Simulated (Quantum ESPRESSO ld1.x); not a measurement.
ld1.x (Quantum ESPRESSO 7.5) input

```
 &input
    zed=58.0,
    iswitch=1,
    rel=2,
    dft='BLYP',
    config='[Xe] 4f0.5 5d1.5',
    rel_dist='average',
    verbosity='high',
    lsmall=.true.,
    prefix='ld1',
    max_out_wfc=37,
    file_charge='ld1.rho',
 /
```

Output (excerpt):

```
     Program LD1 v.7.5 starts

     --------------------------- All-electron run ----------------------------

     dirac relativistic calculation

     atomic number is 58.00
     dft =BLYP   lsd =0 sic =0 latt =0  beta=0.20 tr2=1.0E-14
     Exchange-correlation= BLYP
                           (   1   3   1   3   0   0   0)
     mesh =2085 r(mesh) = 100.64072 a.u. xmin = -8.00 dx = 0.00800
     1 Ry =  13.60569312 eV, c = 137.03599908

     n l j   nl                  e(Ry)          e(Ha)          e(eV)
     Spin orbit split results
     1 0 0.5 1S 1( 2.00)   -2958.893572150   -1479.446786075 -40257.7979263
     2 0 0.5 2S 1( 2.00)    -474.601479167    -237.300739583  -6457.2820813
     2 1 0.5 2P 1( 2.00)    -448.168289144    -224.084144572  -6097.6402095
     2 1 1.5 2P 1( 4.00)    -415.331689132    -207.665844566  -5650.8755066
     3 0 0.5 3S 1( 2.00)    -103.190594155     -51.595297078  -1403.9795573
     3 1 0.5 3P 1( 2.00)     -91.999023713     -45.999511856  -1251.7104842
     3 1 1.5 3P 1( 4.00)     -85.548692440     -42.774346220  -1163.9492564
     4 0 0.5 4S 1( 2.00)     -21.854539754     -10.927269877   -297.3461612
     4 1 0.5 4P 1( 2.00)     -17.695335973      -8.847667987   -240.7573110
     4 1 1.5 4P 1( 4.00)     -16.301142623      -8.150571311   -221.7883441
     3 2 1.5 3D 1( 4.00)     -65.976244638     -32.988122319   -897.6525379
     3 2 2.5 3D 1( 6.00)     -64.591283805     -32.295641903   -878.8091859
     5 0 0.5 5S 1( 2.00)      -4.038420637      -2.019210318    -54.9455119
     5 1 0.5 5P 1( 2.00)      -2.879191809      -1.439595905    -39.1734002
     5 1 1.5 5P 1( 4.00)      -2.665488404      -1.332744202    -36.2658173
     4 2 1.5 4D 1( 4.00)      -9.468675786      -4.734337893   -128.8278970
     4 2 2.5 4D 1( 6.00)      -9.223403931      -4.611701966   -125.4908034
     4 3 2.5 4F 1( 0.21)      -1.565288051      -0.782644025    -21.2968289
     4 3 3.5 4F 1( 0.29)      -1.538948968      -0.769474484    -20.9384674
     5 2 1.5 5D 1( 0.60)      -1.151565626      -0.575782813    -15.6678485
     5 2 2.5 5D 1( 0.90)      -1.131173530      -0.565586765    -15.3903999
     Averaged results
     1 0     1S 1( 2.00)   -2958.893572150   -1479.446786075 -40257.7979263
     2 0     2S 1( 2.00)    -474.601479167    -237.300739583  -6457.2820813
     2 1     2P 1( 6.00)    -426.277222469    -213.138611235  -5799.7970742
     3 0     3S 1( 2.00)    -103.190594155     -51.595297078  -1403.9795573
     3 1     3P 1( 6.00)     -87.698802864     -43.849401432  -1193.2029990
     4 0     4S 1( 2.00)     -21.854539754     -10.927269877   -297.3461612
     4 1     4P 1( 6.00)     -16.765873740      -8.382936870   -228.1113330
     3 2     3D 1(10.00)     -65.145268138     -32.572634069   -886.3465267
     5 0     5S 1( 2.00)      -4.038420637      -2.019210318    -54.9455119
     5 1     5P 1( 6.00)      -2.736722873      -1.368361436    -37.2350116
     4 2     4D 1(10.00)      -9.321512673      -4.660756337   -126.8256409
     4 3     4F 1( 0.50)      -1.550237146      -0.775118573    -21.0920509
     5 2     5D 1( 1.50)      -1.139330369      -0.569665184    -15.5013794

     final scf error:  7.8E-15 reached in  28 iterations

     Etot =  -17730.447912 Ry,   -8865.223956 Ha, -241235.033218 eV

     Ekin =   19024.969532 Ry,    9512.484766 Ha,  258847.897121 eV
     Encl =  -43119.360619 Ry,  -21559.680310 Ha, -586668.788247 eV
     Eh   =    6784.569974 Ry,    3392.284987 Ha,   92308.777034 eV
     Exc  =    -420.626797 Ry,    -210.313399 Ha,   -5722.919125 eV

     normalization and overlap integrals

     s(1S/1S) =  1.000000  <r> =   0.0246  <r2> =    0.0008  r(max) =   0.0158
     LC norm =  0.95389586 + SC norm =  0.04610414 =  1.00000000
     s(2S/2S) =  1.000000  <r> =   0.1047  <r2> =    0.0130  r(max) =   0.0889
     LC norm =  0.98999197 + SC norm =  0.01000803 =  1.00000000
     s(2P/2P) =  1.000000  <r> =   0.0879  <r2> =    0.0095  r(max) =   0.0683
     LC norm =  0.98995259 + SC norm =  0.01004741 =  1.00000000
     s(2P/2P) =  1.000000  <r> =   0.0941  <r2> =    0.0108  r(max) =   0.0734
     LC norm =  0.99055776 + SC norm =  0.00944224 =  1.00000000
     s(3S/3S) =  1.000000  <r> =   0.2783  <r2> =    0.0887  r(max) =   0.2555
     LC norm =  0.99693571 + SC norm =  0.00306429 =  1.00000000
     s(3P/3P) =  1.000000  <r> =   0.2681  <r2> =    0.0836  r(max) =   0.2416
     LC norm =  0.99699420 + SC norm =  0.00300580 =  1.00000000
     s(3P/3P) =  1.000000  <r> =   0.2803  <r2> =    0.0911  r(max) =   0.2535
     LC norm =  0.99716089 + SC norm =  0.00283911 =  1.00000000
     s(4S/4S) =  1.000000  <r> =   0.6364  <r2> =    0.4571  r(max) =   0.5919
     LC norm =  0.99905048 + SC norm =  0.00094952 =  1.00000000
     s(4P/4P) =  1.000000  <r> =   0.6549  <r2> =    0.4878  r(max) =   0.6014
     LC norm =  0.99911639 + SC norm =  0.00088361 =  1.00000000
     s(4P/4P) =  1.000000  <r> =   0.6820  <r2> =    0.5288  r(max) =   0.6260
     LC norm =  0.99917067 + SC norm =  0.00082933 =  1.00000000
     s(3D/3D) =  1.000000  <r> =   0.2514  <r2> =    0.0746  r(max) =   0.2042
     LC norm =  0.99728138 + SC norm =  0.00271862 =  1.00000000
     s(3D/3D) =  1.000000  <r> =   0.2552  <r2> =    0.0767  r(max) =   0.2059
     LC norm =  0.99732991 + SC norm =  0.00267009 =  1.00000000
     s(5S/5S) =  1.000000  <r> =   1.4985  <r2> =    2.5203  r(max) =   1.3601
     LC norm =  0.99978203 + SC norm =  0.00021797 =  1.00000000
     s(5P/5P) =  1.000000  <r> =   1.6705  <r2> =    3.1536  r(max) =   1.4852
     LC norm =  0.99982391 + SC norm =  0.00017609 =  1.00000000
     s(5P/5P) =  1.000000  <r> =   1.7475  <r2> =    3.4509  r(max) =   1.5458
     LC norm =  0.99983802 + SC norm =  0.00016198 =  1.00000000
     s(4D/4D) =  1.000000  <r> =   0.7358  <r2> =    0.6276  r(max) =   0.6463
     LC norm =  0.99931367 + SC norm =  0.00068633 =  1.00000000
     s(4D/4D) =  1.000000  <r> =   0.7454  <r2> =    0.6438  r(max) =   0.6568
     LC norm =  0.99932799 + SC norm =  0.00067201 =  1.00000000
     s(4F/4F) =  1.000000  <r> =   1.0325  <r2> =    1.3697  r(max) =   0.6946
     LC norm =  0.99963654 + SC norm =  0.00036346 =  1.00000000
     s(4F/4F) =  1.000000  <r> =   1.0415  <r2> =    1.3952  r(max) =   0.7002
     LC norm =  0.99964127 + SC norm =  0.00035873 =  1.00000000
     s(5D/5D) =  1.000000  <r> =   2.4741  <r2> =    7.0750  r(max) =   2.0290
     LC norm =  0.99991875 + SC norm =  0.00008125 =  1.00000000
     s(5D/5D) =  1.000000  <r> =   2.5109  <r2> =    7.2846  r(max) =   2.0618
     LC norm =  0.99992110 + SC norm =  0.00007890 =  1.00000000

     LC charge = 55.76402309 + SC charge =  0.23597691 = 56.00000000

     ------------------------ End of All-electron run ------------------------
```

Run on one thread of a shared host, so times are rough (Intel(R) Xeon(R) Processor @ 2.60GHz): 0.75 s of CPU time, 0.76 s wall, 28 iterations on 2085 mesh points.
